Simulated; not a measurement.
`[OH][Ti]([OH])([F])[Cl]` + `CC1=CC(C(F)(F)F)=[O+][Ti-]([OH])([Cl])([Cl])[O]1` → `CC1=CC(C(F)(F)F)=[O+][Ti-]([OH])([OH])([F])[O]1` + `[OH][Ti]([Cl])([Cl])[Cl]`  (redistribution)

Isolated molecules relaxed with PBE0-D4/def2-TZVP; ΔE leaves out vibrations. CBS: MP2 limit from def2 TZ/QZ plus the TZ coupled-cluster correction, frozen cores. DFT in def2-TZVPP. HSE06 is defined as in plane-wave codes. For Ti outer-core shells are correlated without core-valence functions, which leaves a few kJ/mol of doubt a bond. Scalar relativity is left out up to krypton. Each species was taken in one conformer, which may not be the lowest.

```
             level  ΔE (kJ/mol)  difference from CCSD(T)/CBS
       LDA (SPW92)         -4.7                         -1.0
         revPBE-D4         -1.7                          2.0
           BLYP-D4         -2.8                          0.9
        r2SCAN0-D4         -2.4                          1.3
      CAM-B3LYP-D4         -2.6                          1.1
           ωB97X-V         -2.0                          1.7
          PBE-QIDH         -3.9                         -0.2
               PBE         -5.1                         -1.4
            r2SCAN         -4.5                         -0.8
              PBE0         -3.7                          0.0
             HSE06         -3.6                          0.1
RPA@PBE/def2-TZVPP         -6.0                         -2.3
     CCSD/def2-SVP          0.3                          4.0
    MP2/def2-TZVPP         -6.2                         -2.5
SCS-MP2/def2-TZVPP         -5.3                         -1.6
    MP2/def2-QZVPP         -6.6                         -2.9
       CCSD(T)/CBS         -3.7                            0
```

Largest T1 diagnostic among the species: 0.024, so the coupled-cluster value is less sure than usual.

In def2-TZVPP, CCSD(T) changes the Hartree–Fock value by −5.3 kJ/mol (the triples alone add −1.9 kJ/mol) and MP2 changes it by −8.4 kJ/mol. Leaving LDA and LC-ωPBE aside and taking each functional with its dispersion term where it has one, the values, not all of them listed here, spread over 5.4 kJ/mol, from B2PLYP to BHLYP-D4. From BLYP to BHLYP (50 % exact exchange), in def2-TZVPP and without D4, ΔE moves by +3.4 kJ/mol.

CCSD(T)/CBS has its own doubt, a few kJ/mol and more with outer-core shells, so smaller differences from it don't rank the levels.

Wall times of runs on species here (6 to 20 atoms): revPBE-D4/def2-TZVPP single point (4 runs), 1.6 to 2.7 s each on 4 to 11 threads, plus one NVIDIA H100 GPU for 2 of the runs; LC-wPBE/def2-TZVPP single point (4 runs), 2.2 to 3.2 s each on 4 to 11 threads, plus one NVIDIA H100 GPU for 2 of the runs; wB97X-V/def2-TZVPP single point (4 runs), 3.4 to 9 s each on 4 to 11 threads, plus one NVIDIA H100 GPU for 2 of the runs; CCSD(T)/def2-TZVPP single point (4 runs), 1.7 to 3.4 min each on 4 to 11 threads, plus one NVIDIA H100 GPU for 2 of the runs. They ran on various AMD EPYC, Arm Neoverse and Intel Xeon processors. The hosts were shared with other jobs. The program was a development build.
